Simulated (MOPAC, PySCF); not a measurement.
[Zr(OCH3)4], neutral singlet in the gas phase. 

Cartesian coordinates (Å):
```xyz
21

Zr    -0.2976     0.0899     0.6308
O     -0.3335     2.0329     0.7139
C     -0.3685     3.4213     0.7653
H     -0.3402     3.7906     1.8172
H     -1.2963     3.8234     0.2946
H      0.5002     3.8704     0.2294
O      1.0834    -0.4800    -0.6149
C      2.0634    -0.8832    -1.5141
H      2.7000    -1.6929    -1.0865
H      2.7370    -0.0376    -1.7884
H      1.6149    -1.2733    -2.4578
O      0.0859    -0.6280     2.3975
C      0.3780    -1.1324     3.6591
H      0.5227    -0.3134     4.4017
H      1.3112    -1.7425     3.6478
H     -0.4436    -1.7849     4.0366
O     -2.0265    -0.5653     0.0269
C     -3.2629    -1.0440    -0.3902
H     -3.7647    -1.6314     0.4140
H     -3.1630    -1.7106    -1.2785
H     -3.9477    -0.2105    -0.6727
```
Charge 0, spin multiplicity 1.

All levels are single points at this geometry (PBE-D3(BJ)/def2-SVP); Pople sets use spherical d functions. Orbital energies aren't observables, and empty levels follow the basis.

```json
[
 {"level": "B3LYP-D3(BJ)/def2-TZVP in PySCF", "HOMO (eV)": "-7.29", "LUMO (eV)": "-0.12", "gap (eV)": "7.17", "dipole (D)": "0.01", "vertical IE, Delta-SCF (eV)": "–"},
 {"level": "PBE-D3(BJ)/def2-TZVP in PySCF", "HOMO (eV)": "-6.02", "LUMO (eV)": "-0.54", "gap (eV)": "5.47", "dipole (D)": "0.01", "vertical IE, Delta-SCF (eV)": "–"},
 {"level": "TPSSh-D3(BJ)/def2-TZVP in PySCF", "HOMO (eV)": "-6.71", "LUMO (eV)": "-0.08", "gap (eV)": "6.63", "dipole (D)": "0.01", "vertical IE, Delta-SCF (eV)": "–"},
 {"level": "B3LYP/6-311+G** (LANL2DZ on Zr) in PySCF", "HOMO (eV)": "-7.31", "LUMO (eV)": "-0.16", "gap (eV)": "7.15", "dipole (D)": "0.01", "vertical IE, Delta-SCF (eV)": "–"},
 {"level": "B3LYP/6-31G* (LANL2DZ on Zr) in PySCF", "HOMO (eV)": "-7.02", "LUMO (eV)": "0.42", "gap (eV)": "7.43", "dipole (D)": "0.01", "vertical IE, Delta-SCF (eV)": "8.75"},
 {"level": "B3LYP/LANL2DZ in PySCF", "HOMO (eV)": "-6.95", "LUMO (eV)": "0.49", "gap (eV)": "7.44", "dipole (D)": "0.01", "vertical IE, Delta-SCF (eV)": "–"},
 {"level": "BP86/6-31G* (LANL2DZ on Zr) in PySCF", "HOMO (eV)": "-5.85", "LUMO (eV)": "-0.24", "gap (eV)": "5.61", "dipole (D)": "0.01", "vertical IE, Delta-SCF (eV)": "–"},
 {"level": "M06-2X/6-31G* (LANL2DZ on Zr) in PySCF", "HOMO (eV)": "-8.84", "LUMO (eV)": "0.70", "gap (eV)": "9.54", "dipole (D)": "0.01", "vertical IE, Delta-SCF (eV)": "–"},
 {"level": "PBE/6-31G* (LANL2DZ on Zr) in PySCF", "HOMO (eV)": "-5.74", "LUMO (eV)": "-0.14", "gap (eV)": "5.60", "dipole (D)": "0.01", "vertical IE, Delta-SCF (eV)": "–"},
 {"level": "SVWN5/6-31G* (LANL2DZ on Zr) in PySCF", "HOMO (eV)": "-5.84", "LUMO (eV)": "-0.24", "gap (eV)": "5.61", "dipole (D)": "0.01", "vertical IE, Delta-SCF (eV)": "–"},
 {"level": "HF/6-31G* (LANL2DZ on Zr) in PySCF", "HOMO (eV)": "-11.24", "LUMO (eV)": "2.22", "gap (eV)": "13.46", "dipole (D)": "0.01", "vertical IE, Delta-SCF (eV)": "–"},
 {"level": "PM6 in MOPAC", "HOMO (eV)": "-9.61", "LUMO (eV)": "1.95", "gap (eV)": "11.56", "dipole (D)": "0.01", "vertical IE, Delta-SCF (eV)": "–"},
 {"level": "PM7 in MOPAC", "HOMO (eV)": "-9.08", "LUMO (eV)": "3.78", "gap (eV)": "12.86", "dipole (D)": "0.01", "vertical IE, Delta-SCF (eV)": "–"}
]
```
